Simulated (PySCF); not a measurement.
Numbering as in the mapped SMILES `[CH3:1][C@@H:2]1[CH2:3][C@@H:4]1[GeH3:5]`. Hydrogens are named by the atom that carries them. Ha(C3) is cis to C1 on the ring; Hb(C3) is trans to C1 on the ring.

Geometry: PBE0-D3(BJ)/def2-SVP; GIAO absolute shieldings from PySCF 2.14, gas phase, non-relativistic, averaged over equivalent atoms.

At PBE0/pcSseg-1 (159 basis functions, 25 s wall time on 1 thread of an Arm Neoverse V2, shared host):
| atoms | σ (ppm) |
| --- | --- |
| C1 | 166.0 |
| C3 | 170.8 |
| C2 | 173.5 |
| C4 | 183.4 |
| Ge5 | 1539.7 |
| H(Ge5) | 27.38 |
| H(C1) | 30.19 |
| Hb(C3) | 30.39 |
| H(C2) | 30.43 |
| Ha(C3) | 31.27 |
| H(C4) | 31.33 |

Q: What do these become at wB97X-D/pcSseg-2?

A: 
```tsv
atoms	σ at wB97X-D/pcSseg-2	change
C1	165.6	-0.4
C3	170.4	-0.4
C2	172.4	-1.1
C4	183.3	-0.1
Ge5	1532.7	-7.0
H(Ge5)	27.49	+0.11
H(C1)	30.28	+0.09
Hb(C3)	30.45	+0.06
H(C2)	30.42	-0.01
Ha(C3)	31.25	-0.02
H(C4)	31.40	+0.07
```

The largest change is at Ge5 (germanium bonded to C, 3 H). Cost: 347 basis functions, 95 s wall time on 1 thread of an Arm Neoverse V2, shared host. The order of the carbon signals is the same at both levels.

Relativistic effects, spin–orbit coupling among them, are left out; they matter for Ge and for the light atoms bonded to it.
